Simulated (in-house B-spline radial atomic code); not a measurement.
# Ionising Po⁷⁰⁺ with different functionals

Computed with a radial B-spline atomic code at the basis-set limit: four-component Dirac-Coulomb Hamiltonian, Fermi nucleus of rms radius 5.5628 fm, spin-restricted, spherical fractional occupations for the functionals. The ionisation energy is the difference of two self-consistent energies, [Ne] 3s2 3p2 → [Ne] 3s2 3p1, without Breit or QED terms; ε is the level of the shell that loses the electron (mean over j). The electron is taken from both j subshells in proportion to 2j + 1, so the result is a j average, not the step between ground levels.

```tsv
method	rung	ΔSCF (eV)	-ε(3p) (eV)
LDA exchange-only	LDA	8631.1	8556.3
AM05	GGA	8633.5	8559.0
OLYP	GGA	?	?
PBEsol	GGA	?	?
```

Problem. What does OLYP give?

Solution. ΔSCF 8638.7 eV, and -ε(3p) = 8564.9 eV.

Problem. What does PBEsol give?

Solution. ΔSCF 8634.4 eV, and -ε(3p) = 8559.8 eV.

Problem. How do they compare with the NIST value?

Solution. NIST lists 9050 eV ± 60 (tabulated theory, ground level to ground level). Errors run from -418.9 to -411.3 eV. The correlated functionals all miss on the same side by more than they spread, so the cause is common to them (Breit-QED terms, spin polarisation, the choice among j levels, multiplet and fine-structure energies, or a listed next ion that isn't the cheapest removal here) and closeness doesn't rank the functionals.

Run times: 4 timed runs behind this took 0.3 to 0.63 s of wall time each, on one thread (processor not recorded).
